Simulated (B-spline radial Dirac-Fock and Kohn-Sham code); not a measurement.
## Elastic and transport cross sections of einsteinium for electrons

The computed values come from an atomic code on a B-spline grid: relativistic (Dirac) partial waves in the static field of the Dirac-Fock atom with Furness-McCarthy exchange, without polarisation or absorption potentials. σ_tr1 and σ_tr2 weight the cross section with 1 − P₁ and 1 − P₂ of cos θ; "backward" is the share scattered beyond 90°.

```
energy (eV)  σ (a₀²)  σ_tr1 (a₀²)  σ_tr2 (a₀²)  σ/σ_tr1  backward (%)
       3310     7.07        0.882        0.945     8.02           5.2
       4100     6.36        0.683        0.776     9.32           4.3
       4770     5.90        0.566        0.673     10.4           3.7
       5000     5.76        0.534        0.643     10.8           3.5
       7120     4.80        0.338        0.451     14.2           2.3
       8940     4.25        0.249        0.353     17.1           1.8
      10000     4.01        0.214        0.312     18.7           1.6
      10100     3.98        0.211        0.308     18.9           1.6
      12300     3.58        0.161        0.246     22.3           1.3
      15300        ?            ?            ?        ?             ?
      16300     3.06        0.108        0.175     28.3          0.99
      18500     2.85       0.0904        0.150     31.5          0.87
      19300     2.78       0.0851        0.142     32.7          0.84
      20000     2.72       0.0809        0.136     33.7          0.81
      22600     2.54       0.0679        0.116     37.4          0.72
```

Problem. Fill in the row for 15.3 keV.

Solution. σ = 3.17 a₀², σ_tr1 = 0.118 a₀², σ_tr2 = 0.189 a₀², σ/σ_tr1 = 26.8, backward 1.1 %. The ratio σ/σ_tr1 is roughly the number of elastic collisions that randomise the direction.
